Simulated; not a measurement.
(HMg-mu-Me)2 (C₂H₈Mg₂). Charge 0, multiplicity 1. Geometry r2SCAN-D4/def2-SVP; atoms count from 1.

```
atom    x (Å)    y (Å)    z (Å)
  C1   0.5839   0.3379  -1.6562
  C2  -0.5673  -0.3574   1.6578
 Mg3   0.9514   0.8577   0.5033
 Mg4  -0.9645  -0.8418  -0.5045
  H5   2.1245   1.9623   1.0662
  H6  -2.2048  -1.8667  -1.0740
  H7   0.3845   1.3735  -2.0002
  H8   0.1899  -0.2825  -2.4871
  H9   1.6807   0.2118  -1.7700
 H10  -1.5797   0.0377   1.8808
 H11   0.0389   0.0115   2.5104
 H12  -0.6375  -1.4439   1.8735
```

Another isomer (singlet) lies 0.30 eV lower at PBE0-D4/def2-TZVP; other spin states weren't run for this one.

Q: Estimate the Mulliken populations from the PBE0/def2-TZVP orbitals of the program.

A: 
| atom | charge (e) |
| --- | --- |
| C1 | -0.93 |
| C2 | -0.93 |
| Mg3 | 0.60 |
| Mg4 | 0.60 |
| H5 | -0.18 |
| H6 | -0.18 |
| H7 | 0.17 |
| H8 | 0.18 |
| H9 | 0.16 |
| H10 | 0.17 |
| H11 | 0.18 |
| H12 | 0.16 |
Mulliken values depend strongly on the basis.

Q: And the Mayer bond orders between heavy atoms (over 0.3)?

A: C1–Mg3 0.35 (2.25 Å); C1–Mg4 0.39 (2.26 Å); C2–Mg3 0.39 (2.26 Å); C2–Mg4 0.35 (2.25 Å).
